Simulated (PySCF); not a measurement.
Isomers of C3H9FSi2, one GFN2-xTB conformer each. Single-point energies are computed at PBE0/pcSseg-1 (PySCF, gas phase, no added dispersion term), electronic only.

```
                  SMILES  GFN2-xTB relative energy (kJ/mol)
      F[Si@H]1CCC[SiH2]1                                0.0
   F/C=C(\[SiH3])C[SiH3]                              200.0
      C[Si]1(F)C[SiH2]C1                               79.3
   FC/C([SiH3])=C\[SiH3]                              217.5
 F[C@@H]1C[SiH2]C[SiH2]1                              169.2
FC[C@@]1([SiH3])C[SiH2]1                              267.6
   C=C(F)[Si@H](C)[SiH3]                              268.9
      FC1C[SiH2][SiH2]C1                              156.8
```

Conformers: `[F:1][Si@H:2]1[CH2:3][CH2:4][CH2:5][SiH2:6]1` with F1–Si2–C3–C4 144°, Si2–C3–C4–C5 -51°, C3–C4–C5–Si6 52°, C4–C5–Si6–Si2 -26°; `[F:1]/[CH:2]=[C:3](\[SiH3:4])[CH2:5][SiH3:6]` with C2–C3–C5–Si6 99°; `[F:1][CH2:2]/[C:3]([SiH3:4])=[CH:5]\[SiH3:6]` with F1–C2–C3–Si4 1°; `[F:1][C@@H:2]1[CH2:3][SiH2:4][CH2:5][SiH2:6]1` with F1–C2–C3–Si4 -75°, C2–C3–Si4–C5 -38°, C3–Si4–C5–Si6 19°, Si4–C5–Si6–C2 0°; `[F:1][CH2:2][C@@:3]1([SiH3:4])[CH2:5][SiH2:6]1` with F1–C2–C3–Si4 63°; `[CH2:1]=[C:2]([F:3])[Si@H:4]([CH3:5])[SiH3:6]` with C1–C2–Si4–C5 -4°; `[F:1][CH:2]1[CH2:3][SiH2:4][SiH2:5][CH2:6]1` with F1–C2–C3–Si4 67°, C2–C3–Si4–Si5 26°, C3–Si4–Si5–C6 0°, Si4–Si5–C6–C2 -26°.

**Question.** What does PBE0/pcSseg-1 give for the same structures?

**Answer.** 
| SMILES | PBE0/pcSseg-1 E (Eh) | PBE0/pcSseg-1 (kJ/mol) | GFN2-xTB (kJ/mol) | point group |
| --- | --- | --- | --- | --- |
| C[Si]1(F)C[SiH2]C1 | -798.11881 | 0.0 | 79.3 | Cs |
| F[Si@H]1CCC[SiH2]1 | -798.09468 | 63.4 | 0.0 | C1 |
| FC1C[SiH2][SiH2]C1 | -798.03661 | 215.8 | 156.8 | Cs |
| F[C@@H]1C[SiH2]C[SiH2]1 | -798.03640 | 216.4 | 169.2 | C1 |
| C=C(F)[Si@H](C)[SiH3] | -798.00363 | 302.4 | 268.9 | C1 |
| F/C=C(\[SiH3])C[SiH3] | -797.98911 | 340.5 | 200.0 | C1 |
| FC/C([SiH3])=C\[SiH3] | -797.98248 | 357.9 | 217.5 | Cs |
| FC[C@@]1([SiH3])C[SiH2]1 | -797.97718 | 371.8 | 267.6 | C1 |

GFN2-xTB puts F[Si@H]1CCC[SiH2]1 lowest instead; measured from each level's own lowest isomer, the values differ by up to 140.5 kJ/mol (F/C=C(\[SiH3])C[SiH3]: 200.0 against 340.5). As drawn, the lowest has a four-membered ring and an Si–F bond, which the highest lacks; the highest has a three-membered ring, which the lowest lacks. Neighbours about 10 kJ/mol apart or less (FC1C[SiH2][SiH2]C1 and F[C@@H]1C[SiH2]C[SiH2]1) can change places with a better method, another conformer or zero-point energy.

**Question.** Which frontier levels, dipoles and rotational constants go with these structures?

**Answer.** 
| SMILES | HOMO (eV, PBE0/pcSseg-1) | LUMO (eV) | dipole (D) | A, B, C (MHz) |
| --- | --- | --- | --- | --- |
| C[Si]1(F)C[SiH2]C1 | -7.96 | 0.45 | 1.82 | 3757, 1539, 1476 |
| F[Si@H]1CCC[SiH2]1 | -7.72 | -0.62 | 1.98 | 3165, 1928, 1370 |
| FC1C[SiH2][SiH2]C1 | -7.93 | 0.14 | 1.82 | 2714, 2301, 1609 |
| F[C@@H]1C[SiH2]C[SiH2]1 | -7.94 | 0.47 | 1.87 | 2761, 2250, 1527 |
| C=C(F)[Si@H](C)[SiH3] | -7.57 | -0.39 | 2.03 | 2612, 1598, 1106 |
| F/C=C(\[SiH3])C[SiH3] | -7.09 | -0.29 | 1.62 | 3031, 1325, 1043 |
| FC/C([SiH3])=C\[SiH3] | -7.82 | -1.05 | 1.38 | 3483, 1225, 930.7 |
| FC[C@@]1([SiH3])C[SiH2]1 | -6.97 | 0.01 | 1.89 | 2433, 1963, 1385 |

Time and hardware: 8 timed runs behind this (PBE0/pcSseg-1 NMR shielding; inputs of 15 atoms) took 23 to 56 s of wall time each (median 35 s), on one thread of various Arm Neoverse and Intel Xeon processors (where recorded). Some hosts were shared, so the times are rough.
